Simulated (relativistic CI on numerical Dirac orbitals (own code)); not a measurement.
## Slater and spin-orbit integrals, Es LXIII

Method of calculation: Dirac-Coulomb-Breit CI, KLI orbitals optimised for each configuration, model QED (radiative potential, 1s self-energy scaled to tabulated hydrogen-like ionisation energies), unscaled Slater integrals (own radial code, finite nucleus).

Slater integrals F^k, G^k are unscaled and averaged over j, outside the closed core [Ar] 3d10; ζ comes from projecting the Hamiltonian with its Breit term on Σ l·s of the shell.

- 4s²4p⁶4d: ζ(4d) = 284520 cm⁻¹; <r>(4d) = 0.2732, <r^2>(4d) = 0.08557 (bohr units).
- 4s²4p⁶4f: ζ(4f) = 61788 cm⁻¹; <r>(4f) = 0.249, <r^2>(4f) = 0.06973 (bohr units).
- 4s²4p⁵4d²: ζ(4p) = 2.4206e+06, F^2(4d,4d) = 363110, F^4(4d,4d) = 247550, F^2(4p,4d) = 361440, G^1(4p,4d) = 442180, G^3(4p,4d) = 284070, ζ(4d) = 283830 cm⁻¹; <r>(4p) = 0.2736, <r^2>(4p) = 0.08522, <r>(4d) = 0.2733, <r^2>(4d) = 0.08558 (bohr units).

(1) Give the Racah parameters of the d shell in 4s²4p⁵4d².

Averages of the first 10 configurations, taken without configuration mixing, which lowers the lowest level and can move excited configurations by several eV; other configurations of the list can lie among them:

```csv
Configuration,Parity,States,Average energy above the lowest level (eV)
4s²4p⁶4d,even,10,55.3
4s²4p⁶4f,odd,14,407.7
4s²4p⁵4d²,odd,270,517.1
4s²4p⁵4d4f,even,840,866.0
4s4p⁶4d²,even,90,1011.9
4s4p⁶4d4f,odd,280,1360.9
4s²4p⁶5s,even,2,1207.8
4s²4p⁶5p,odd,6,1429.4
4p⁶4d³,even,120,1975.6
4p⁵4d⁴,odd,1260,2432.8
```

Results:

(1) B = F²/49 − 5F⁴/441 = 4604 cm⁻¹ and C = 35F⁴/441 = 19646 cm⁻¹.

The calculation behind this took 1.9 s on one thread of Intel Xeon Platinum 8488C (Sapphire Rapids). The host was shared with other jobs, which can slow a run.
